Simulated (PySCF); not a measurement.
**Bi(CH3)2F3: from a saddle point downhill**

PySCF 2.14.0, RKS PBE, Bi def2-SVP with ECP60, C def2-SVP, H def2-SVP, F def2-SVP; non-relativistic Hamiltonian with scalar-relativistic core potentials where named; density fitting; no spin-orbit coupling. Relaxed within the symmetry of its start, the geometry (D3h) is

```xyz
12

Bi    0.0000    0.0000    0.0000
C     0.0000    0.0000    2.2496
H    -1.0641    0.0000    2.5397
H     0.5321   -0.9216    2.5397
H     0.5321    0.9216    2.5397
C     0.0000    0.0000   -2.2496
H    -1.0641    0.0000   -2.5397
H     0.5321    0.9216   -2.5397
H     0.5321   -0.9216   -2.5397
F     2.0831    0.0000    0.0000
F    -1.0415    1.8040    0.0000
F    -1.0415   -1.8040    0.0000
```

and its lowest harmonic modes are -141, -140, -33, -33, 132, 132 cm⁻¹ (negative: unstable). It was moved along the lowest mode and relaxed again, within the group C3h that the move left.

(1) Where does it end, and how much lower?

(2) How do the contacts change?

No frequency check is given for the end, and other unstable modes may remain.

State: singlet.

Answers

(1) In D3h, 0.118 eV lower, after 16 steps:
```xyz
12

Bi    0.0000    0.0000    0.0000
C     0.0000    0.0000    2.2559
H    -0.7803    0.7340    2.5184
H    -0.2455   -1.0428    2.5184
H     1.0258    0.3087    2.5184
C     0.0000    0.0000   -2.2559
H    -0.7803    0.7340   -2.5184
H     1.0258    0.3087   -2.5184
H    -0.2455   -1.0428   -2.5184
F     2.0059    0.5872    0.0000
F    -1.5115    1.4436    0.0000
F    -0.4944   -2.0308    0.0000
```

(2) 
```csv
contact,saddle (Å),end (Å)
Bi1–C2 (CH3),2.250,2.256
Bi1–C6 (CH3),2.250,2.256
Bi1–F10 (F),2.083,2.090
Bi1–F11 (F),2.083,2.090
Bi1–F12 (F),2.083,2.090
```

Timing: 3 timed runs behind this (inputs of 12 atoms) took 57 s to 2.2 min of wall time each, on 2 threads of AMD EPYC 7R43 (Zen 3). The hosts were shared with other jobs, which can slow a run.
